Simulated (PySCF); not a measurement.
The aim was a calculation of C₃H₈BF, singlet, geometry from GFN2-xTB with PBE0/6-31G, IEF-PCM(water) run with PySCF.

The PySCF input:
```python
from pyscf import gto, scf, dft, solvent

mol = gto.Mole()
mol.atom = '''
    B     0.251604    0.212204    0.442066
    F     0.596834   -0.992816    0.873504
    C     0.711832    1.451006    1.307761
    H     1.797667    1.472801    1.388779
    H     0.339506    1.362457    2.327173
    H     0.385345    2.407055    0.911113
    C    -0.592323    0.334436   -0.895439
    C    -0.893672   -0.991231   -1.598887
    H    -0.071084    0.998318   -1.591383
    H    -1.535925    0.842229   -0.673282
    H    -1.450244   -1.652423   -0.939165
    H     0.030929   -1.492378   -1.875013
    H    -1.480734   -0.828999   -2.500696
'''
mol.basis = '6-31g'
mol.charge = 0
mol.spin = 0
mol.verbose = 4
mol.build()

mf = dft.RKS(mol)
mf.xc = 'pbe0'
mf = mf.PCM()
mf.with_solvent.method = 'IEF-PCM'
mf.with_solvent.eps = 1.78
mf.kernel()
```

What the program printed (banner, timings and long lists left out):

```
PySCF version 2.14.0

[INPUT] verbose = 4
[INPUT] num. atoms = 13
[INPUT] num. electrons = 40
[INPUT] charge = 0
[INPUT] spin (= nelec alpha-beta = 2S) = 0
[INPUT] symmetry False subgroup None
[INPUT] Mole.unit = angstrom
[INPUT] Symbol           X                Y                Z      unit          X                Y                Z       unit  Magmom
[...]
nuclear repulsion = 166.583135155089
number of shells = 41
number of NR pGTOs = 142
number of NR cGTOs = 61
basis = 6-31g
ecp = {}

******** <class 'pyscf.solvent._attach_solvent.PCMRKS'> ********
method = PCMRKS
initial guess = minao
damping factor = 0
level_shift factor = 0
DIIS = <class 'pyscf.scf.diis.CDIIS'>
diis_start_cycle = 1
diis_space = 8
diis_damp = 0
SCF conv_tol = 1e-09
SCF conv_tol_grad = None
SCF max_cycles = 50
direct_scf = True
direct_scf_tol = 1e-13
XC library pyscf.dft.libxc version 7.1.2
    S. Lehtola, C. Steigemann, M. J. T. Oliveira, and M. A. L. Marques,  SoftwareX 7, 1–5 (2018)
XC functionals = pbe0
    C. Adamo and V. Barone,  J. Chem. Phys. 110, 6158 (1999)
    M. Ernzerhof and G. E. Scuseria,  J. Chem. Phys. 110, 5029 (1999)
radial grids:
    Treutler-Ahlrichs [JCP 102, 346 (1995); DOI:10.1063/1.469408] (M4) radial grids

becke partition: Becke, JCP 88, 2547 (1988); DOI:10.1063/1.454033
pruning grids: <function nwchem_prune>
grids dens level: 3
symmetrized grids: False
atomic radii adjust function: <function treutler_atomic_radii_adjust>
small_rho_cutoff = 0
******** <class 'pyscf.solvent.pcm.PCM'> (In testing) ********

WARN: PCM is an experimental feature. It is still in testing.
Features and APIs may be changed in the future.

lebedev_order = 29 (302 grids per sphere)
eps = 1.78
frozen = False
Set gradient conv threshold to 3.16228e-05
Initial guess from minao.
tot grids = 149128
PCM E_diel = -0.000179229964045218
Solvent Energy = -0.000179229964045218
init E= -243.805043293393
[...]
PCM E_diel = -0.00236753510363353
Solvent Energy = -0.00236753510363353
cycle= 1 E= -243.493325490743  delta_E= 0.312  |g|= 0.58  |ddm|= 2.99
[...]
PCM E_diel = -0.000286848843516547
Solvent Energy = -0.000286848843516547
cycle= 2 E= -243.466153760128  delta_E= 0.0272  |g|= 0.729  |ddm|= 1.15
[...]
PCM E_diel = -0.00120395757008525
Solvent Energy = -0.00120395757008525
cycle= 3 E= -243.564150278088  delta_E= -0.098  |g|= 0.0879  |ddm|= 0.664
[...]
PCM E_diel = -0.00110626167064462
Solvent Energy = -0.00110626167064462
cycle= 4 E= -243.56571312878  delta_E= -0.00156  |g|= 0.014  |ddm|= 0.0829
[...]
PCM E_diel = -0.00111147671374254
Solvent Energy = -0.00111147671374254
cycle= 5 E= -243.56575652045  delta_E= -4.34e-05  |g|= 0.00153  |ddm|= 0.0139
[...]
PCM E_diel = -0.00111147781415205
Solvent Energy = -0.00111147781415205
cycle= 6 E= -243.56575716746  delta_E= -6.47e-07  |g|= 0.00056  |ddm|= 0.00234
[...]
PCM E_diel = -0.00111158689497731
Solvent Energy = -0.00111158689497731
cycle= 7 E= -243.565757247887  delta_E= -8.04e-08  |g|= 0.000133  |ddm|= 0.00066
[...]
PCM E_diel = -0.00111161744390266
Solvent Energy = -0.00111161744390266
cycle= 8 E= -243.565757253036  delta_E= -5.15e-09  |g|= 1.21e-05  |ddm|= 0.000166
[...]
PCM E_diel = -0.00111159584455839
Solvent Energy = -0.00111159584455839
cycle= 9 E= -243.565757253077  delta_E= -4.08e-11  |g|= 2.54e-06  |ddm|= 1.84e-05
[...]
PCM E_diel = -0.00111159498875364
Solvent Energy = -0.00111159498875364
Extra cycle  E= -243.565757253076  delta_E= 1.08e-12  |g|= 2.58e-06  |ddm|= 4.76e-06
converged SCF energy = -243.565757253076
```

**Question.** Why isn't this the intended calculation, and what should change?

**Answer.** The optical dielectric constant of water was typed for the static one. The run ends without an error, but with the wrong result: -243.56576 Eh against -243.56789 Eh for the correct input (1.34 kcal/mol). Mend: 78.3553.
```diff
 mf.with_solvent.method = 'IEF-PCM'
-mf.with_solvent.eps = 1.78
+mf.with_solvent.eps = 78.3553
 mf.kernel()
```
